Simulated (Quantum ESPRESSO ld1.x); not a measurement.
Values are calculated unless marked as measured or tabulated.
Pa44+, 47 electrons, occupied as [Kr] 4d10 4f1.

Code: ld1.x of Quantum ESPRESSO 7.5. Model: scalar-relativistic Kohn-Sham, LDA (Slater exchange, VWN5 correlation), spin-polarised, spherical densities, point nucleus; open shells are filled with parallel spins first.

Energy parts (hartree):
| part | energy |
|---|---|
| total | -25973.452 |
| kinetic | 30641.745 |
| electron-nucleus | -62234.182 |
| Hartree | 5987.092 |
| exchange-correlation | -368.106 |

Orbitals (lengths in bohr, moments of r in powers of bohr; r(max) is where P^2 peaks):
orbital	occ.	eigenvalue (hartree)	<r>	r(max)	<1/r>
1s down	1	-4223.16	0.01387	0.0083	120.6
1s up	1	-4223.16	0.01387	0.0083	120.6
2s up	1	-844.654	0.05825	0.049	28.39
2s down	1	-844.650	0.05825	0.049	28.39
2p up	3	-716.070	0.05414	0.042	23.81
2p down	3	-716.066	0.05414	0.042	23.81
3s up	1	-265.260	0.1495	0.139	10.53
3s down	1	-265.192	0.1495	0.139	10.53
3p up	3	-229.347	0.1532	0.141	9.247
3p down	3	-229.277	0.1531	0.141	9.249
3d up	5	-198.124	0.1390	0.116	8.584
3d down	5	-198.068	0.1390	0.116	8.586
4s up	1	-113.225	0.3080	0.299	4.900
4s down	1	-113.136	0.3081	0.299	4.898
4p up	3	-100.510	0.3248	0.316	4.398
4p down	3	-100.427	0.3249	0.316	4.396
4d up	5	-88.2777	0.3258	0.314	4.074
4d down	5	-88.1953	0.3259	0.314	4.071
4f up	1	-76.6654	0.3022	0.259	3.814
4f down	0	-76.5669	0.3023	0.259	3.813
5s up	0	-61.8352	0.5445	0.554	2.708
5s down	0	-61.7952	0.5447	0.554	2.707
5p up	0	-56.3601	0.5754	0.586	2.486
5p down	0	-56.3241	0.5757	0.591	2.485

The highest occupied level is 4f up at -2086.2 eV. For comparison, the ionisation energy in NIST's Atomic Spectra Database is 2130 eV (theoretical). In exact Kohn-Sham theory the highest level is minus the ionisation energy, but local and semilocal functionals leave it too shallow, through self-interaction and a potential that decays too fast; potentials with the right tail come closer. Spin moment in Bohr magnetons: 1. Summed over all electrons, <r^2> = 2.718 bohr^2, which gives a Langevin (diamagnetic) susceptibility term of -2.15 x 10^-6 cm^3/mol. The density falls to 0.001 e/bohr^3 at r = 0.93 bohr.

Beside tabulated values, note that scalar-relativistic runs lack spin-orbit coupling.

Timing: the calculation behind this took 0.93 s of wall time on one thread (processor not recorded).
